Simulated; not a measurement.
Isolated molecules relaxed with PBE0-D4/def2-TZVP; ΔE leaves out vibrations. CCSD(T)/CBS is the MP2 limit (def2-TZVPP, def2-QZVPP) plus CCSD(T) − MP2 in def2-TZVPP, frozen cores. This one scheme is used for every species. DFT in def2-TZVPP. Scalar relativity is left out up to krypton. Each species was taken in one conformer, which may not be the lowest.

Consider the cleavage of the Si–Zn bond: `O[SiH2][SiH2][ZnH]` + PH₃ → `O[SiH2][SiH2]P` + `[ZnH2]`.

```csv
species,r2SCAN-D4 energy (Eh)
`O[SiH2][SiH2][ZnH]`,-2437.18910
PH₃,-343.12089
`O[SiH2][SiH2]P`,-999.76107
`[ZnH2]`,-1780.54645
```

(1) Work out ΔE.

Largest T1 diagnostic among the species: 0.016.

Answers

(1) ΔE = (-999.76107) + (-1780.54645) − (-2437.18910) − (-343.12089) = 0.00247 Eh = +6.5 kJ/mol. CCSD(T)/CBS gives +8.5 kJ/mol.

The D4 term adds −6.3 kJ/mol with B3LYP and −3.4 kJ/mol with PBE0; it sums over pairs of atoms, weighted by their polarisabilities, and B3LYP, whose exchange is more repulsive, gets the larger term.

B3LYP here is the variant with VWN-RPA as its local correlation; programs differ in this.

Wall-clock times of runs on species here (3 to 11 atoms): PBE0-D4/def2-TZVPP single point (4 runs), 0.65 to 7 s each; CCSD(T)/def2-TZVPP single point (2 runs), 1 to 28 s each. They ran on 2 to 4 threads of AMD EPYC 9R45 or Arm Neoverse V1 (where recorded). Some hosts were shared, and the program was a development build.
